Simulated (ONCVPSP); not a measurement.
**Building the ONCV potential for iridium (Ir) (PBE, scalar-relativistic).**

ONCVPSP 4.0.1 input, shortened (lines: element, Z, core and valence counts, functional; n l f; lmax; l rc ep ncon nbas qcut; lloc lpopt rc5 dvloc0; l nproj debl; icmod fcfact rcfact), PBE, scalar-relativistic:

```
  Ir 77.00   12    2        4      upf
    1    0    2.00
    2    0    2.00
    2    1    6.00
    3    0    2.00
    3    1    6.00
    3    2   10.00
    4    0    2.00
    4    1    6.00
    4    2   10.00
    4    3   14.00
    5    0    2.00
    5    1    6.00
    5    2    7.00
    6    0    2.00
    2
    0    2.35    0.00    4    8    2.60
    1    2.25    0.25    3    7    3.30
    2    2.50    0.00    4    9    5.00
    4    5    2.10    0.00
    0    1    0.50
    1    2    0.80
    2    2    2.20
    2    0.45    0.90
```

All-electron outer shells of the reference configuration (PBE, scalar-relativistic, ld1.x):

| shell | level (eV) | outermost node (bohr) | outermost maximum (bohr) |
| --- | --- | --- | --- |
| 5p | -54.70 | 0.54 | 1.01 |
| 5d | -7.15 | 0.59 | 1.29 |
| 6s | -6.33 | 1.17 | 2.38 |

Question: Does the generator finish with these settings?

Answer: Yes, a potential is produced and its reference levels are reproduced.

Question: Estimate the cutoffs (Ha) at which the residual kinetic energy of the hardest occupied pseudo-wave falls to 1 and 0.1 mHa per electron.

Answer: 11 Ha and 26 Ha. The cutoffs count occupied waves only; projector 2 of the p channel, the hardest unoccupied one, needs 38 Ha at the loose tolerance.

Question: What does a ghost test show?

Answer: Ghosts flagged at negative energy: s at -11.5 eV; GHOST(+) flagged for p at 53.4 eV. A true bound ghost makes a file unfit for plane-wave use.

4 of 4 tests not solved or not reliable.

Cost: the ONCVPSP run behind this took 3 s of wall time on one thread (processor not recorded).
